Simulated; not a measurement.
Gas-phase electronic energies from the program, PBE0-D4/def2-TZVP geometries. CBS: MP2 limit from def2 TZ/QZ plus the TZ coupled-cluster correction, frozen cores. This one scheme is used for every species. Functionals use def2-TZVPP. For Ge outer-core shells are correlated without core-valence functions, which leaves a few kJ/mol of doubt a bond. Scalar relativity is left out up to krypton. One conformer a species, not always the lowest.

`C[CH](C)[Ge][NH2]` + `O[SiH]` → `CO[SiH]` + `C[CH2][Ge][NH2]`  (substitution at a C–C bond)

```csv
species,r2SCAN-D4 energy (Eh)
`C[CH](C)[Ge][NH2]`,-2251.44948
`O[SiH]`,-365.87920
`CO[SiH]`,-405.16504
`C[CH2][Ge][NH2]`,-2212.14740
```

Question: Work out ΔE.

Answer: ΔE = (-405.16504) + (-2212.14740) − (-2251.44948) − (-365.87920) = 0.01624 Eh = +10.2 kcal/mol. CCSD(T)/CBS gives +11.7 kcal/mol.

Question: What do rigid-rotor, harmonic-oscillator terms from PBE0-D4/def2-TZVP frequencies (298.15 K, 1 bar) make of the CCSD(T)/CBS value? (An estimate is asked.)

Answer: the program gave: ΔZPE = +0.1 kcal/mol, ΔH = +11.7 kcal/mol, ΔS = 9 J/(mol·K), ΔG = +11.1 kcal/mol. Modes under 50 cm⁻¹ make the entropy rough.

Largest T1 diagnostic among the species: 0.016.

From BLYP to BHLYP (50 % exact exchange), in def2-TZVPP and without D4, ΔE moves by +1.2 kcal/mol. The D4 term adds +1.5 kcal/mol with B3LYP and +0.9 kcal/mol with PBE0; it sums over pairs of atoms, weighted by their polarisabilities, and B3LYP, whose exchange is more repulsive, gets the larger term.

B3LYP here is the variant with VWN-RPA as its local correlation; programs differ in this.

Wall-clock times of runs on species here (4 to 14 atoms): PBE0-D4/def2-TZVPP single point (4 runs), 0.3 to 2.8 s each; r2SCAN-D4/def2-TZVPP single point (4 runs), 0.8 to 4.4 s each; PBE0-D4/def2-TZVP relaxation (4 runs), 2.1 to 39 s each; CCSD(T)/def2-TZVPP single point (4 runs), 1 s to 5.3 min each; PBE0-D4/def2-TZVP vibrational analysis (4 runs), 6 s to 3.2 min each. They ran on 2 to 8 threads of various Arm Neoverse and Intel Xeon processors (where recorded). Some hosts were shared, and the program was a development build.
